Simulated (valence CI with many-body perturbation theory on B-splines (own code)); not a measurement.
# Db XLI: electric-dipole lines

Method: configuration interaction combined with many-body perturbation theory (CI+MBPT): five valence electrons over a frozen Dirac-Fock core [Kr] 4d10 4f14, a basis of 9 s, 9 p, 8 d, 6 f, 3 g, 1 h functions for each j, with the one-electron correlation potential Σ1 (screened to all orders), the two-electron term Σ2, the three-electron term Σ3, Breit, model QED; selected single and double excitations, second order for the rest (own B-spline code, finite nucleus).

No measured spectrum was set against this ion. As an estimate, large intervals hold to a few tenths of a per cent, small ones and those within an open d or f shell to about a per cent. The list stops below the first excitations out of the core. The start configuration was taken from a lighter ion of the sequence.

Lines 1 to 17 of 17 in falling wavelength, among levels below 2434100 cm⁻¹, chosen from the strongest by gf and those to the six lowest levels. Wavelengths and rates use the calculated energies. Electric multipoles are in the length gauge, E1 and E2 with the static RPA response of the core. Weak lines are less certain than strong ones. Lines between different terms over intervals too small for the method are left out, as are lines whose strength nearly cancels. The highest levels of a list are the least certain.

Levels are named by their leading jj configuration (3d3/2^4 stands for four electrons in 3d with j = 3/2), which in mixed levels can hold well under half, so a name can repeat and another be missing.

```
λ vac (nm)                       Upper                       Lower   A (s⁻¹)  log gf  Branch %
     113.2  (5s^2 5p1/2^2 5d5/2) J=5/2  (5s^2 5p1/2 5p3/2^2) J=5/2  6.73e+04   -4.11       0.0
     82.66  (5s^2 5p1/2^2 5d5/2) J=5/2  (5s^2 5p1/2 5p3/2^2) J=3/2  7.19e+04   -4.35       0.0
     60.99  (5s^2 5p1/2 5p3/2^2) J=3/2  (5s^2 5p1/2^2 5d3/2) J=3/2  5.20e+03   -5.94       0.0
     50.86  (5s^2 5p1/2 5p3/2^2) J=5/2  (5s^2 5p1/2^2 5d3/2) J=3/2  6.06e+05   -3.85       3.2
     41.57  (5s^2 5p1/2 5p3/2^2) J=1/2  (5s^2 5p1/2^2 5d3/2) J=3/2  2.53e+05   -4.88       0.8
     13.44  (5s 5p1/2^2 5p3/2^2) J=5/2  (5s^2 5p1/2 5p3/2^2) J=5/2  1.39e+10   -0.65       3.2
     12.87  (5s 5p1/2^2 5p3/2^2) J=5/2  (5s^2 5p1/2 5p3/2^2) J=3/2  1.89e+10   -0.55       4.4
     12.58  (5s 5p1/2^2 5p3/2^2) J=1/2  (5s^2 5p1/2 5p3/2^2) J=1/2  4.27e+10   -0.69       4.4
     12.46  (5s 5p1/2^2 5p3/2^2) J=3/2  (5s^2 5p1/2 5p3/2^2) J=1/2  3.61e+07   -3.47       0.0
     11.81  (5s 5p1/2^2 5p3/2^2) J=3/2  (5s^2 5p1/2 5p3/2^2) J=5/2  5.06e+10   -0.37       2.6
     11.47  (5s 5p1/2^2 5p3/2^2) J=1/2  (5s^2 5p1/2 5p3/2^2) J=3/2  1.95e+08   -3.11       0.0
     11.38  (5s 5p1/2^2 5p3/2^2) J=3/2  (5s^2 5p1/2 5p3/2^2) J=3/2  1.54e+10   -0.92       0.8
     8.472  (5s^2 5p1/2^2 5d3/2) J=3/2  (5s^2 5p1/2^2 5p3/2) J=3/2  4.24e+10   -0.74     100.0
     6.824  (5s^2 5p1/2^2 5d5/2) J=5/2  (5s^2 5p1/2^2 5p3/2) J=3/2  5.36e+11    0.35     100.0
     4.714  (5s 5p1/2^2 5p3/2^2) J=5/2  (5s^2 5p1/2^2 5p3/2) J=3/2  3.97e+11   -0.10      92.4
     4.513  (5s 5p1/2^2 5p3/2^2) J=1/2  (5s^2 5p1/2^2 5p3/2) J=3/2  9.19e+11   -0.25      95.5
     4.498  (5s 5p1/2^2 5p3/2^2) J=3/2  (5s^2 5p1/2^2 5p3/2) J=3/2  1.89e+12    0.36      96.6
```

Problem. How does gf follow from A for the line at 11.81 nm?

Solution. gf = 1.4992 × (2J+1)_upper × A / σ², with σ = 846417 cm⁻¹ and 2J+1 = 4: gf = 0.423.

Timing: the calculation behind this took 4.2 min (wall time) on one thread of Arm Neoverse N1. The host was shared, so the time is rough.
